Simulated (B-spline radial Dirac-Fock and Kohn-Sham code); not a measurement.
**Magnetic form factor of the 5f shell of Fm⁸⁺**

System: the Fm⁸⁺ ion, [Rn] 5f6.

Input of the calculation (task.json; shells as n, l, electrons):

```json
{"items": [{
  "Z": 100,
  "q": 8,
  "cfg": [[1, 0, 2], [2, 0, 2], [2, 1, 6], [3, 0, 2], [3, 1, 6], [3, 2, 10], [4, 0, 2], [4, 1, 6], [4, 2, 10], [4, 3, 14], [5, 0, 2], [5, 1, 6], [5, 2, 10], [5, 3, 6], [6, 0, 2], [6, 1, 6]],
  "A": 257,
  "rrms": 5.8852,
  "do": ["scatter"],
  "s": [0.0, 0.05, 0.1, 0.15, 0.2, 0.25, 0.3, 0.35, 0.4, 0.45, 0.5, 0.6, 0.7, 0.8, 0.9, 1.0, 1.1, 1.2, 1.4, 1.6, 1.8, 2.0, 2.5, 3.0, 3.5, 4.0, 5.0, 6.0],
  "pz": [0, 0.1, 0.14, 0.19, 0.25, 0.35, 0.47, 0.64, 0.88, 1.2, 1.6, 2.2, 3.0, 4.2, 5.7, 7.7, 11.0, 14.0, 20.0, 27.0, 37.0],
  "hv_scatter": [1000, 5000, 8047.8, 17479.3, 30000, 50000, 100000, 1000000]
}]}
```

Command: `python xray_run.py task.json out`

Calculated with a radial atomic solver, using configuration-average Dirac-Fock orbitals. ⟨j_K⟩ is the integral of the 5f radial density with the spherical Bessel function j_K(4πsr), s = sin θ/λ.

```tsv
s (Å⁻¹)	⟨j0⟩	⟨j2⟩	⟨j4⟩	⟨j6⟩
0	1.0000	0.0000	0.0000	0.0000
0.05	0.9822	0.0071	0.0000	0.0000
0.1	0.9308	0.0273	0.0003	0.0000
0.15	0.8508	0.0577	0.0015	0.0000
0.2	0.7498	0.0942	0.0042	0.0001
0.25	0.6366	0.1321	0.0093	0.0004
0.3	0.5198	0.1671	0.0171	0.0011
0.35	0.4070	0.1959	0.0275	0.0024
0.4	0.3040	0.2162	0.0400	0.0046
0.45	0.2145	0.2271	0.0539	0.0077
0.5	0.1403	0.2289	0.0682	0.0119
0.6	0.0382	0.2097	0.0942	0.0233
0.7	-0.0119	0.1710	0.1121	0.0371
0.8	-0.0263	0.1258	0.1193	0.0510
0.9	-0.0207	0.0833	0.1165	0.0627
1	-0.0066	0.0485	0.1061	0.0709
1.1	0.0086	0.0232	0.0910	0.0749
1.2	0.0211	0.0069	0.0739	0.0749
1.4	0.0339	-0.0054	0.0415	0.0659
1.6	0.0330	-0.0026	0.0179	0.0503
```

Radial moments of the shell: ⟨r²⟩ = 0.9726, ⟨r⁴⟩ = 1.545, ⟨r⁶⟩ = 3.730 in powers of bohr.
